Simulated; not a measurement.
# Molecular dynamics of Cl3H5OSiSn

Input file:

```yaml
crystal:
  periodic: [false, false, false]
  atoms:
    - { symbol: Sn, position_ang: [-0.146136, 0.120945, -0.272139] }
    - { symbol: H, position_ang: [-0.428485, 0.656367, 1.661305] }
    - { symbol: Cl, position_ang: [2.06093, -0.490882, 0.298229] }
    - { symbol: Cl, position_ang: [-0.353621, 2.303652, -1.112902] }
    - { symbol: Cl, position_ang: [-0.555592, -1.297743, -2.122911] }
    - { symbol: O, position_ang: [-1.964832, -0.467226, 0.678818] }
    - { symbol: Si, position_ang: [-3.465617, -1.213042, 0.363849] }
    - { symbol: H, position_ang: [-3.312064, -2.691157, 0.33611] }
    - { symbol: H, position_ang: [-4.36971, -0.810838, 1.474837] }
    - { symbol: H, position_ang: [-3.98856, -0.720018, -0.936999] }
    - { symbol: H, position_ang: [-1.300213, 0.177144, 1.526702] }
basis:
  gaussian: { orbitals: def2-SVP }
hamiltonian:
  xc: b3lyp
md:
  timestep: 0.5
  n_steps: 144
  ensemble: nve
  temperature: 300.0
  initial_velocities: maxwell_boltzmann
  seed: 6020
```

Command:

```bash
$ dft run input.yaml --threads 4 --pin off --max-ram 5120MiB --backend cpu --events-out ev --progress --plain --runs-dir out
```

It starts at the highest image of a converged band. Of that band: Neighbouring images differ by up to 1.2 eV, so the band resolves the path poorly. A vibrational analysis at the climbing image gives one clearly imaginary mode, 1389i cm⁻¹: a first-order saddle point.

Output, in part (one step line in 3, the closing report, with atoms numbered from 0):

```
md step     0: t =     0.00 fs  T =   300.0 K  F+E_penalty+E_count = -53395.95318070 eV  E_kin = 0.349002 eV  conserved = -53395.60417871 eV  (27 SCF iters)
md step     3: t =     1.50 fs  T =   278.1 K  F+E_penalty+E_count = -53395.92743570 eV  E_kin = 0.323492 eV  conserved = -53395.60394394 eV  (29 SCF iters)
md step     6: t =     3.00 fs  T =   235.0 K  F+E_penalty+E_count = -53395.87699052 eV  E_kin = 0.273392 eV  conserved = -53395.60359866 eV  (24 SCF iters)
md step     9: t =     4.50 fs  T =   209.7 K  F+E_penalty+E_count = -53395.84744828 eV  E_kin = 0.243965 eV  conserved = -53395.60348342 eV  (23 SCF iters)
md step    12: t =     6.00 fs  T =   215.5 K  F+E_penalty+E_count = -53395.85439492 eV  E_kin = 0.250718 eV  conserved = -53395.60367697 eV  (24 SCF iters)
md step    15: t =     7.50 fs  T =   230.6 K  F+E_penalty+E_count = -53395.87228163 eV  E_kin = 0.268316 eV  conserved = -53395.60396606 eV  (29 SCF iters)
md step    18: t =     9.00 fs  T =   224.6 K  F+E_penalty+E_count = -53395.86519267 eV  E_kin = 0.261271 eV  conserved = -53395.60392173 eV  (29 SCF iters)
md step    21: t =    10.50 fs  T =   204.8 K  F+E_penalty+E_count = -53395.84172960 eV  E_kin = 0.238258 eV  conserved = -53395.60347142 eV  (29 SCF iters)
md step    24: t =    12.00 fs  T =   218.3 K  F+E_penalty+E_count = -53395.85732782 eV  E_kin = 0.253983 eV  conserved = -53395.60334461 eV  (29 SCF iters)
md step    27: t =    13.50 fs  T =   278.5 K  F+E_penalty+E_count = -53395.92772429 eV  E_kin = 0.323939 eV  conserved = -53395.60378514 eV  (29 SCF iters)
md step    30: t =    15.00 fs  T =   342.2 K  F+E_penalty+E_count = -53396.00216798 eV  E_kin = 0.398101 eV  conserved = -53395.60406714 eV  (29 SCF iters)
md step    33: t =    16.50 fs  T =   383.7 K  F+E_penalty+E_count = -53396.05011565 eV  E_kin = 0.446325 eV  conserved = -53395.60379098 eV  (29 SCF iters)
md step    36: t =    18.00 fs  T =   433.9 K  F+E_penalty+E_count = -53396.10833877 eV  E_kin = 0.504763 eV  conserved = -53395.60357607 eV  (29 SCF iters)
md step    39: t =    19.50 fs  T =   515.0 K  F+E_penalty+E_count = -53396.20300122 eV  E_kin = 0.599177 eV  conserved = -53395.60382409 eV  (29 SCF iters)
md step    42: t =    21.00 fs  T =   604.9 K  F+E_penalty+E_count = -53396.30756353 eV  E_kin = 0.703682 eV  conserved = -53395.60388142 eV  (29 SCF iters)
md step    45: t =    22.50 fs  T =   688.1 K  F+E_penalty+E_count = -53396.40462655 eV  E_kin = 0.800449 eV  conserved = -53395.60417713 eV  (29 SCF iters)
md step    48: t =    24.00 fs  T =   731.3 K  F+E_penalty+E_count = -53396.45514745 eV  E_kin = 0.850801 eV  conserved = -53395.60434652 eV  (29 SCF iters)
md step    51: t =    25.50 fs  T =   728.4 K  F+E_penalty+E_count = -53396.45094232 eV  E_kin = 0.847396 eV  conserved = -53395.60354590 eV  (29 SCF iters)
md step    54: t =    27.00 fs  T =   751.1 K  F+E_penalty+E_count = -53396.47744648 eV  E_kin = 0.873782 eV  conserved = -53395.60366487 eV  (30 SCF iters)
md step    57: t =    28.50 fs  T =   797.2 K  F+E_penalty+E_count = -53396.53129643 eV  E_kin = 0.927401 eV  conserved = -53395.60389545 eV  (29 SCF iters)
md step    60: t =    30.00 fs  T =   838.1 K  F+E_penalty+E_count = -53396.57890339 eV  E_kin = 0.974937 eV  conserved = -53395.60396605 eV  (28 SCF iters)
md step    63: t =    31.50 fs  T =   860.1 K  F+E_penalty+E_count = -53396.60469360 eV  E_kin = 1.000583 eV  conserved = -53395.60411086 eV  (29 SCF iters)
md step    66: t =    33.00 fs  T =   858.2 K  F+E_penalty+E_count = -53396.60185730 eV  E_kin = 0.998350 eV  conserved = -53395.60350701 eV  (29 SCF iters)
md step    69: t =    34.50 fs  T =   885.2 K  F+E_penalty+E_count = -53396.63344245 eV  E_kin = 1.029738 eV  conserved = -53395.60370494 eV  (26 SCF iters)
md step    72: t =    36.00 fs  T =   930.0 K  F+E_penalty+E_count = -53396.68578596 eV  E_kin = 1.081879 eV  conserved = -53395.60390672 eV  (25 SCF iters)
md step    75: t =    37.50 fs  T =   966.1 K  F+E_penalty+E_count = -53396.72795545 eV  E_kin = 1.123947 eV  conserved = -53395.60400809 eV  (31 SCF iters)
md step    78: t =    39.00 fs  T =   976.1 K  F+E_penalty+E_count = -53396.73990319 eV  E_kin = 1.135544 eV  conserved = -53395.60435958 eV  (32 SCF iters)
md step    81: t =    40.50 fs  T =   937.0 K  F+E_penalty+E_count = -53396.69369186 eV  E_kin = 1.090066 eV  conserved = -53395.60362624 eV  (25 SCF iters)
md step    84: t =    42.00 fs  T =   915.6 K  F+E_penalty+E_count = -53396.66871334 eV  E_kin = 1.065110 eV  conserved = -53395.60360354 eV  (25 SCF iters)
md step    87: t =    43.50 fs  T =   921.2 K  F+E_penalty+E_count = -53396.67559278 eV  E_kin = 1.071620 eV  conserved = -53395.60397240 eV  (26 SCF iters)
md step    90: t =    45.00 fs  T =   917.3 K  F+E_penalty+E_count = -53396.67098052 eV  E_kin = 1.067084 eV  conserved = -53395.60389602 eV  (26 SCF iters)
md step    93: t =    46.50 fs  T =   903.3 K  F+E_penalty+E_count = -53396.65487948 eV  E_kin = 1.050869 eV  conserved = -53395.60401080 eV  (25 SCF iters)
md step    96: t =    48.00 fs  T =   877.4 K  F+E_penalty+E_count = -53396.62422495 eV  E_kin = 1.020765 eV  conserved = -53395.60345958 eV  (25 SCF iters)
md step    99: t =    49.50 fs  T =   890.0 K  F+E_penalty+E_count = -53396.63896683 eV  E_kin = 1.035418 eV  conserved = -53395.60354887 eV  (23 SCF iters)
md step   102: t =    51.00 fs  T =   936.5 K  F+E_penalty+E_count = -53396.69342409 eV  E_kin = 1.089508 eV  conserved = -53395.60391567 eV  (29 SCF iters)
md step   105: t =    52.50 fs  T =   978.1 K  F+E_penalty+E_count = -53396.74186583 eV  E_kin = 1.137907 eV  conserved = -53395.60395871 eV  (29 SCF iters)
md step   108: t =    54.00 fs  T =  1000.9 K  F+E_penalty+E_count = -53396.76861773 eV  E_kin = 1.164329 eV  conserved = -53395.60428827 eV  (29 SCF iters)
md step   111: t =    55.50 fs  T =   981.6 K  F+E_penalty+E_count = -53396.74559746 eV  E_kin = 1.141906 eV  conserved = -53395.60369103 eV  (29 SCF iters)
md step   114: t =    57.00 fs  T =   974.7 K  F+E_penalty+E_count = -53396.73756608 eV  E_kin = 1.133930 eV  conserved = -53395.60363624 eV  (29 SCF iters)
md step   117: t =    58.50 fs  T =   988.0 K  F+E_penalty+E_count = -53396.75353470 eV  E_kin = 1.149430 eV  conserved = -53395.60410422 eV  (29 SCF iters)
md step   120: t =    60.00 fs  T =   979.5 K  F+E_penalty+E_count = -53396.74333958 eV  E_kin = 1.139463 eV  conserved = -53395.60387688 eV  (29 SCF iters)
md step   123: t =    61.50 fs  T =   962.9 K  F+E_penalty+E_count = -53396.72413790 eV  E_kin = 1.120212 eV  conserved = -53395.60392613 eV  (29 SCF iters)
md step   126: t =    63.00 fs  T =   942.8 K  F+E_penalty+E_count = -53396.70029592 eV  E_kin = 1.096795 eV  conserved = -53395.60350063 eV  (24 SCF iters)
md step   129: t =    64.50 fs  T =   960.4 K  F+E_penalty+E_count = -53396.72078157 eV  E_kin = 1.117291 eV  conserved = -53395.60349068 eV  (24 SCF iters)
md step   132: t =    66.00 fs  T =  1015.5 K  F+E_penalty+E_count = -53396.78539630 eV  E_kin = 1.181411 eV  conserved = -53395.60398532 eV  (29 SCF iters)
md step   135: t =    67.50 fs  T =  1060.2 K  F+E_penalty+E_count = -53396.83734425 eV  E_kin = 1.233369 eV  conserved = -53395.60397571 eV  (25 SCF iters)
md step   138: t =    69.00 fs  T =  1084.0 K  F+E_penalty+E_count = -53396.86533211 eV  E_kin = 1.261080 eV  conserved = -53395.60425223 eV  (32 SCF iters)
md step   141: t =    70.50 fs  T =  1067.5 K  F+E_penalty+E_count = -53396.84564376 eV  E_kin = 1.241870 eV  conserved = -53395.60377352 eV  (24 SCF iters)
md step   144: t =    72.00 fs  T =  1056.3 K  F+E_penalty+E_count = -53396.83247271 eV  E_kin = 1.228845 eV  conserved = -53395.60362746 eV  (29 SCF iters)
Total energy: -53396.83282719 eV, -1962.2974127258 hartree
Atom 0 at    -0.258240    -0.003074    -0.345405 Å, force    -0.201219    -0.407056     0.127721 eV/Å
Atom 1 at     1.522133     2.847633     4.080393 Å, force     0.610782    -0.102478    -0.300301 eV/Å
Atom 2 at     1.891844    -0.225707     0.474241 Å, force     0.292160    -0.367780     0.359015 eV/Å
Atom 3 at    -0.182213     2.159791    -1.073260 Å, force    -0.242114     1.096142    -0.215077 eV/Å
Atom 4 at    -0.627818    -1.234486    -2.292132 Å, force     0.203229    -0.266050    -0.245133 eV/Å
Atom 5 at    -1.745505    -0.428193     0.891444 Å, force    -0.167079    -0.293369    -0.656791 eV/Å
Atom 6 at    -3.204068    -1.131955     0.317955 Å, force     0.515904     1.010456     0.022442 eV/Å
Atom 7 at    -3.016554    -1.804213    -0.970563 Å, force     0.058500    -0.171506    -0.290641 eV/Å
Atom 8 at    -3.650725    -2.078686     1.287224 Å, force    -0.326675    -0.814181     0.927371 eV/Å
Atom 9 at    -4.223512    -0.073834     0.162020 Å, force    -0.132565     0.214734    -0.027425 eV/Å
Atom 10 at     0.861868     2.956103     4.402133 Å, force    -0.610925     0.101088     0.298821 eV/Å
Dipole moment:    -0.192351    -0.151892     0.061826 e Å
```

All steps were run. The conserved energy stayed within 0.08 meV per atom of its start (net change 0.05 meV per atom), so the integration is sound. The kinetic energy rose, since the run started high on the potential surface and went downhill. It ends in pieces (Cl3H3OSiSn + H2), so much of that is their flight and rotation, not heat. A run of 0.072 ps of so small a system gives no equilibrium averages. The orbitals stay closed-shell, which can raise the energy where a bond breaks towards radicals; this wasn't checked here.

Between its relaxed ends the band would form Sn1–O6, H2–H11 and break Sn1–H2, O6–H11. These pairs go: Sn1–O6 2.13 → 1.98 Å, H2–H11 1.00 → 0.74 Å, Sn1–H2 2.03 → 5.56 Å, O6–H11 1.26 → 5.53 Å. In the last frame they stand as after the step (other bonds may differ from the relaxed reactants and products). It ends as Cl3H3OSiSn + H2. Pairs count as bonded within 1.25 times the sum of covalent radii (0.12 Å more for H–H).

Last frame:

```xyz
11
Properties=species:S:1:pos:R:3
Sn -0.258 -0.003 -0.345
H 1.522 2.848 4.080
Cl 1.892 -0.226 0.474
Cl -0.182 2.160 -1.073
Cl -0.628 -1.234 -2.292
O -1.746 -0.428 0.891
Si -3.204 -1.132 0.318
H -3.017 -1.804 -0.971
H -3.651 -2.079 1.287
H -4.223 -0.074 0.162
H 0.862 2.956 4.402
```

Time of the run: 9.1 min on 4 threads of Intel(R) Xeon(R) Platinum 8259CL CPU @ 2.50GHz (Skylake/Cascade Lake) (shared host), peak memory 0.47 GiB.
